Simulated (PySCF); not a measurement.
Predicted spectroscopic data

[PySCF 2.14: shielding tensors at PBE0/pcSseg-1 (GIAO); structure optimised with GFN2-xTB; one conformer; no solvent model; one averaged value for each set of equivalent atoms; relativity neglected]

References, each an isolated molecule treated in the same way: TMS for 1H (31.72 ppm) and 13C (186.93 ppm). Where no couplings were computed, multiplicities follow the n + 1 count of equivalent neighbours, and m marks all less simple cases (inequivalent or close neighbours, rings, F or P nearby). Acid and N–H amide carbonyl carbons lie up to 10 ppm further downfield in solution (hydrogen bonding). Shifts are as computed. Against solution values, carbons near 30 ppm lie about +3 ppm off and those near 130 ppm about +5 ppm; carbons on Cl a further +6 ppm. Of 1309 compounds with measured shifts, 239 miss one by over three times the rms of a fit or turn the order of signals round; such compounds aren't used in these exercises. Carbons bonded to Cl come out too deshielded. OH and NH positions are gas-phase values without hydrogen bonding to other molecules.

**1.** SMILES C1[C@H]([SiH2]O[SiH3])C[C@@H]1Cl, C₄H₁₁ClOSi₂. 1H NMR (600 MHz, computed): δ 5.43 (s, 3H), 4.96 (d, 2H), 4.53 (m, 1H), 2.68 (m, 2H), 2.39 (m, 2H), 1.32 (m, 1H). 13C{1H} NMR (computed): δ 56.5, 36.5, 16.4.

**2.** `C(N[SiH2]C)(=O)C/C=C\[SiH3]`, C₅H₁₃NOSi₂. 1H NMR (600 MHz, computed): δ 7.18 (m, 1H), 5.95 (m, 1H), 4.92 (br s, 1H), 4.66 (q, 2H), 4.26 (d, 3H), 3.13 (d, 2H), 0.34 (t, 3H). 13C{1H} NMR (computed): δ 177.9 (C), 160.0 (CH), 124.2 (CH), 49.6 (CH2), -4.2 (CH3).

Run times: of two timed runs behind this (PBE0/pcSseg-1 NMR shielding; inputs of 19 to 22 atoms), the shorter needed 59 s of wall time and the longer 79 s, on one thread of Arm Neoverse N1 or Arm Neoverse V1. The hosts were shared with other jobs.
